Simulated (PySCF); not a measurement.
**Spinor energies of Cm⁵¹⁺ (curium, charge +51)**

Start: [Kr] 4d9; 4d3/2 filled at m_j = -1/2, +1/2, +3/2; 4d5/2 filled at m_j = -5/2, -3/2, -1/2, +1/2, +3/2, +5/2. Calculated with PySCF 2.14 in an even-tempered Gaussian basis (16 s from 7.7 bohr⁻², ratio 2.8; 14 p from 10 bohr⁻², ratio 2.8; 9 d from 10 bohr⁻², ratio 2.8; 3 f from 43 bohr⁻², ratio 3): generalised Hartree-Fock with the X2C-1e Hamiltonian and a Gaussian nucleus; one run each with spin-orbit coupling (SO) screened by Boettger's factors, then bare. This is a chosen level, not necessarily the ground level.

| spinor shell | electrons | ε, screened SO (eV) | ε, bare SO (eV) | weight of nominal j (bare SO) | rms radius, bare SO (bohr) |
| --- | --- | --- | --- | --- | --- |
| 1s1/2 | 2 | -131513.2 | -131507.8 | 1.000 | 0.0143 |
| 2s1/2 | 2 | -27223.9 | -27222.2 | 1.000 | 0.0580 |
| 2p1/2 | 2 | -26355.5 | -26459.0 | 1.000 | 0.0482 |
| 2p3/2 | 4 | -21620.9 | -21596.8 | 1.000 | 0.0585 |
| 3s1/2 | 2 | -8897.8 | -8897.3 | 1.000 | 0.147 |
| 3p1/2 | 2 | -8507.0 | -8531.0 | 1.000 | 0.139 |
| 3p3/2 | 4 | -7369.2 | -7363.3 | 1.000 | 0.159 |
| 3d3/2 | 4 | -6774.2 | -6790.9 | 1.000 | 0.137 |
| 3d5/2 | 6 | -6550.6 | -6540.5 | 1.000 | 0.142 |
| 4s1/2 | 2 | -3934.0 | -3933.9 | 1.000 | 0.304 |
| 4p1/2 | 2 | -3752.8 | -3760.5 | 1.000 | 0.301 |
| 4p3/2 | 4 | -3389.0 | -3387.1 | 1.000 | 0.338 |
| 4d3/2 | 3 | -3126.2 | -3131.6 | 1.000 | 0.318 |
| 4d5/2 | 6 | -3054.6 | -3051.4 | 1.000 | 0.328 |

| quantity | screened SO | bare SO |
| --- | --- | --- |
| E (hartree) | -29476.39870 | -29482.30713 |
| M_J | 3/2 | 3/2 |
| ⟨J²⟩ | 3.750 | 3.750 |
| ⟨L²⟩ | 6.287 | 6.304 |
| ⟨S²⟩ | 1.036 | 1.053 |

Each row is a mean over spinors that exchange with the open shell spreads, by up to 18.042 eV (4p1/2).

Breit and QED terms are absent; they matter most for the inner s and p1/2 levels.

Densities and radii are taken from the X2C orbitals without a picture-change correction, which distorts them close to the nucleus.
